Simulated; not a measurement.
Results of a calculation; reference values are marked as such.
Species: Ar3+. Configuration: [Ne] 3s2 3p(up 2, down 1) (spins set by hand, not the high-spin state).

Level of theory: non-relativistic Kohn-Sham, PBEsol, spin-polarised, spherical densities, point nucleus (a radial shooting solver on a logarithmic mesh with Libxc functionals).

Energy parts (hartree):
part                       energy
total                  -523.41616
kinetic                 522.81860
electron-nucleus      -1221.51452
Hartree                 203.82555
exchange-correlation    -28.54579

Orbitals (lengths in bohr, moments of r in powers of bohr; <r^-3> diverges for s and p1/2; r(max) is where P^2 peaks):
\begin{tabular}{lrrrrrr}
orbital & occ. & eigenvalue (hartree) & r(max) & <r^4> & <r^-3> & <r> \\ \hline
1s up & 1 & -115.8222 & 0.05659 & 0.0002571 & - & 0.08628 \\
1s down & 1 & -115.8125 & 0.05659 & 0.0002570 & - & 0.08628 \\
2s up & 1 & -12.57921 & 0.3407 & 0.07542 & - & 0.4161 \\
2s down & 1 & -12.57014 & 0.3407 & 0.07517 & - & 0.4160 \\
2p up & 3 & -10.21252 & 0.2812 & 0.06543 & 125.2 & 0.3767 \\
2p down & 3 & -10.19999 & 0.2813 & 0.06518 & 125.1 & 0.3766 \\
3s up & 1 & -2.41998 & 1.137 & 5.757 & - & 1.295 \\
3s down & 1 & -2.36552 & 1.138 & 5.864 & - & 1.298 \\
3p up & 2 & -1.85650 & 1.199 & 8.321 & 14.04 & 1.393 \\
3p down & 1 & -1.80433 & 1.200 & 8.597 & 13.93 & 1.401 \\
\end{tabular}

The highest occupied level is 3p down at -49.098 eV. The spin density at the nucleus is -0.0820 e/bohr^3 (1s -0.1798, 2s 0.0340, 3s 0.0638), a Fermi contact field of -4.3 T. Summed over all electrons, <r^2> = 12.12 bohr^2, which gives a Langevin (diamagnetic) susceptibility term of -9.6 x 10^-6 cm^3/mol. The electron density at the nucleus is 3842 e/bohr^3. The density falls to 0.001 e/bohr^3 at r = 2.98 bohr. Virial ratio -V/T = 2.00114. Spin moment in Bohr magnetons: 1.

Cost: the run behind this needed 0.14 s of wall time on one thread (processor not recorded).
